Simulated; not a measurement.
```yaml
crystal:
  periodic: [false, false, false]
  atoms:
    - {symbol: N, position_ang: [-0.505083, 1.071860, 0.291551]}
    - {symbol: C, position_ang: [0.730282, 0.224304, 0.280273]}
    - {symbol: B, position_ang: [-0.700899, -0.513824, 0.613545]}
    - {symbol: Si, position_ang: [0.277481, -1.008843, -0.999164]}
    - {symbol: H, position_ang: [-0.803737, 1.519861, -0.531476]}
    - {symbol: H, position_ang: [-0.648829, 1.720130, 1.141451]}
    - {symbol: H, position_ang: [1.574620, 0.565991, 0.899342]}
    - {symbol: H, position_ang: [-1.232939, -0.920225, 1.594560]}
    - {symbol: H, position_ang: [0.091232, -0.581888, -2.410035]}
    - {symbol: H, position_ang: [1.189187, -2.211467, -0.902875]}
basis:
  gaussian: {orbitals: def2-TZVP}
hamiltonian: {xc: {name: BHLYP}, dispersion: d3bj}
output: {forces: true}
```

```sh
$ dft run in.yaml --threads 2 --pin off --events-out ev --progress --plain --max-ram 4352MiB
```

Output, abridged:

```
Functional definition: BHLYP
1141 factors; their error is unknown
mean field evaluation 1: about -11170.2603 eV, gradient 4.9e1 eV
mean field evaluation 2: about -11168.8440 eV, gradient 5.4e1 eV
mean field evaluation 4: about -11175.9667 eV, gradient 1.8e0 eV
mean field evaluation 8: about -11175.9752 eV, gradient 3.2e-2 eV
mean field evaluation 16: about -11176.0550 eV, gradient 7.4e-5 eV
mean field -11176.05498615 eV, -410.7124453388 hartree, gradient 3.2e-5 eV, S^2 0.000000; 0 other end points of the search recorded, 0 dependent functions left out
reference -11176.05516555 eV, -410.7124519317 hartree; 19, 19 occupied and 147, 147 virtual orbitals, 1141 factors
Total energy: -11176.34139558 eV, -410.7229706912 hartree
Atom 0 at    -0.505083     1.071860     0.291551 Å, force    -0.187787     0.304741     3.412040 eV/Å
Atom 1 at     0.730282     0.224304     0.280273 Å, force    -0.304185     0.350707     0.870125 eV/Å
Atom 2 at    -0.700899    -0.513824     0.613545 Å, force     0.853232     0.788930    -0.641116 eV/Å
Atom 3 at     0.277481    -1.008843    -0.999164 Å, force     0.401399    -0.819551     0.189251 eV/Å
Atom 4 at    -0.803737     1.519861    -0.531476 Å, force    -0.201207     0.437331    -0.855380 eV/Å
Atom 5 at    -0.648829     1.720130     1.141451 Å, force     0.531479    -1.690025    -2.129720 eV/Å
Atom 6 at     1.574620     0.565991     0.899342 Å, force    -0.739066    -0.231831    -0.647344 eV/Å
Atom 7 at    -1.232939    -0.920225     1.594560 Å, force     0.091164     0.289366    -0.184204 eV/Å
Atom 8 at     0.091232    -0.581888    -2.410035 Å, force     0.028581    -0.000732     0.126942 eV/Å
Atom 9 at     1.189187    -2.211467    -0.902875 Å, force    -0.473611     0.571063    -0.140595 eV/Å
Dipole moment:    -0.073194     0.679469     0.081640 e Å
```

Run time 2.9 s (2 threads of an AMD EPYC 7B13 on a shared host); peak host memory 0.37 GiB.
